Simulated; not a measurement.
Species: Tl6+. Configuration: [Xe] 4f14 5d(3/2: 4, 5/2: 2) 6s1 (not the ground configuration).

All-electron calculation, Dirac Kohn-Sham, BLYP, spin-unpolarised, spherical densities, finite nucleus; Fermi nuclear charge, rms radius 5.4759 fm. Program: a radial shooting solver on a logarithmic mesh with Libxc functionals.

Energy parts (eV):
| part | energy |
|---|---|
| total | -551698.16 |
| kinetic | 638811.71 |
| electron-nucleus | -1387008.34 |
| Hartree | 206831.99 |
| exchange-correlation | -10333.51 |

Orbitals (lengths in bohr, moments of r in powers of bohr; r(max) is where P^2 peaks; r(90%) holds 90 % of the orbital's charge):
| orbital | occ. | eigenvalue (eV) | r(90%) | <r^2> | r(max) | small-component weight |
|---|---|---|---|---|---|---|
| 1s1/2 | 2 | -85530.26 | 0.0299 | 0.0003691 | 0.01003 | 9.51e-02 |
| 2s1/2 | 2 | -15290.93 | 0.107 | 0.005550 | 0.05837 | 2.19e-02 |
| 2p1/2 | 2 | -14687.68 | 0.0934 | 0.003911 | 0.04279 | 2.20e-02 |
| 2p3/2 | 4 | -12621.69 | 0.105 | 0.005094 | 0.05039 | 1.94e-02 |
| 3s1/2 | 2 | -3717.039 | 0.261 | 0.03599 | 0.1642 | 7.35e-03 |
| 3p1/2 | 2 | -3443.662 | 0.252 | 0.03272 | 0.1530 | 7.30e-03 |
| 3p3/2 | 4 | -2984.330 | 0.275 | 0.03908 | 0.1684 | 6.55e-03 |
| 3d3/2 | 4 | -2531.015 | 0.248 | 0.02986 | 0.1309 | 6.44e-03 |
| 3d5/2 | 6 | -2432.890 | 0.254 | 0.03159 | 0.1351 | 6.24e-03 |
| 4s1/2 | 2 | -898.0499 | 0.562 | 0.1732 | 0.3694 | 2.52e-03 |
| 4p1/2 | 2 | -780.0199 | 0.571 | 0.1759 | 0.3670 | 2.43e-03 |
| 4p3/2 | 4 | -668.2448 | 0.619 | 0.2076 | 0.3984 | 2.14e-03 |
| 4d3/2 | 4 | -475.0700 | 0.646 | 0.2168 | 0.3901 | 1.94e-03 |
| 4d5/2 | 6 | -454.2032 | 0.662 | 0.2278 | 0.3997 | 1.86e-03 |
| 4f5/2 | 6 | -204.6857 | 0.737 | 0.2570 | 0.3554 | 1.50e-03 |
| 4f7/2 | 8 | -200.0636 | 0.747 | 0.2640 | 0.3598 | 1.47e-03 |
| 5s1/2 | 2 | -216.8324 | 1.23 | 0.8404 | 0.8053 | 6.82e-04 |
| 5p1/2 | 2 | -176.4205 | 1.32 | 0.9555 | 0.8440 | 6.02e-04 |
| 5p3/2 | 4 | -154.9810 | 1.44 | 1.133 | 0.9179 | 5.19e-04 |
| 5d3/2 | 4 | -97.1315 | 1.76 | 1.632 | 1.051 | 3.64e-04 |
| 5d5/2 | 2 | -94.2526 | 1.80 | 1.715 | 1.078 | 3.47e-04 |
| 6s1/2 | 1 | -74.6801 | 2.65 | 3.937 | 1.770 | 1.76e-04 |

The highest occupied level is 6s1/2 at -74.680 eV. Summed over all electrons, <r^2> = 30.08 bohr^2, which gives a Langevin (diamagnetic) susceptibility term of -23.8 x 10^-6 cm^3/mol. The density falls to 0.001 e/bohr^3 at r = 3.06 bohr. The electron density at the nucleus is 2.524e+06 e/bohr^3.

Run time: the calculation behind this took 0.21 s of wall time on one thread (processor not recorded).
